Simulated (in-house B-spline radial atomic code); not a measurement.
Checks on a self-consistent run for Pa6+, [Xe] 4f13 5d10 6s2 6p5 8g1. Method: Dirac-Hartree-Fock, average of configuration, Fermi nucleus of rms radius 5.69952 fm. Calculated with an all-electron radial atomic-structure program (B-spline basis).

```csv
orbital,q,ε (Eh),<1/r>,<r²>,small-component weight
1s1/2,2,-4171.96946,120.092,0.000270173,0.12408
2s1/2,2,-786.29322,30.2991,0.00398556,0.029196
2p1/2,2,-757.03448,30.2134,0.00275955,0.029301
2p3/2,4,-623.67167,22.4877,0.00392317,0.024899
3s1/2,2,-204.08095,11.0515,0.025721,0.010026
3p1/2,2,-190.82806,10.9467,0.0231836,0.009967
3p3/2,4,-159.86029,8.91588,0.0292791,0.0086932
3d3/2,4,-138.90555,8.79775,0.0220692,0.0085463
3d5/2,6,-132.63878,8.38228,0.0236949,0.0082215
4s1/2,2,-56.30185,4.73686,0.118986,0.0036197
4p1/2,2,-50.30473,4.62628,0.118961,0.0035203
4p3/2,4,-42.10879,3.95191,0.145287,0.0030679
4d3/2,4,-32.49047,3.76653,0.144977,0.00285
4d5/2,6,-30.96216,3.62202,0.153447,0.0027314
5s1/2,2,-15.59280,2.09259,0.511938,0.001142
5p1/2,2,-13.15847,1.98537,0.55677,0.0010552
5p3/2,4,-11.18969,1.74377,0.674412,0.00090602
4f5/2,5.5714,-18.39421,3.34641,0.147115,0.0023764
4f7/2,7.4286,-18.00283,3.29264,0.151242,0.0023282
5d3/2,4,-7.44498,1.53986,0.835897,0.00073416
5d5/2,6,-7.13692,1.48668,0.884501,0.00069743
6s1/2,2,-4.91533,0.945141,2.20786,0.00032307
6p1/2,1.6667,-4.06790,0.875422,2.55323,0.0002868
6p3/2,3.3333,-3.62327,0.784269,3.05304,0.00024453
8g7/2,0.44444,-0.40187,0.127586,150.62,1.4515e-05
8g9/2,0.55556,-0.40205,0.127575,150.496,1.4515e-05
```

Electron-electron repulsion V_ee = 9408.2371 hartree.

Problem. What total energy follows from the eigenvalues?

Solution. The eigenvalues count the repulsion twice, so E = Σqε - V_ee = -17843.548 - 9408.237 = -27251.785 hartree; the run printed -27251.785.

Problem. Does the Dirac virial theorem hold?

Solution. For a point nucleus E = -2c²Σq·w, with w the small-component weight. Here Σq·w = 0.72499 and c = 137.0360, so the ratio E/(-2c²Σq·w) is 1.000841; the finite nucleus accounts for the departure from 1.

Problem. What diamagnetic shielding (Lamb formula) and susceptibility (Langevin formula) do the radii give?

Solution. σ = (α²/3)Σq<1/r> = 767.043/(3·137.036²) = 13615 ppm, and χ = -0.79199×10⁻⁶·Σq<r²> = -148.8×10⁻⁶ cm³/mol with Σq<r²> = 187.86 bohr². Both are non-relativistic formulas without the paramagnetism of open shells; for so heavy an element the full relativistic shielding is larger by tens of per cent and can be twice as large.

Run time: the calculation behind this took 1.8 s of wall time on one thread (processor not recorded).
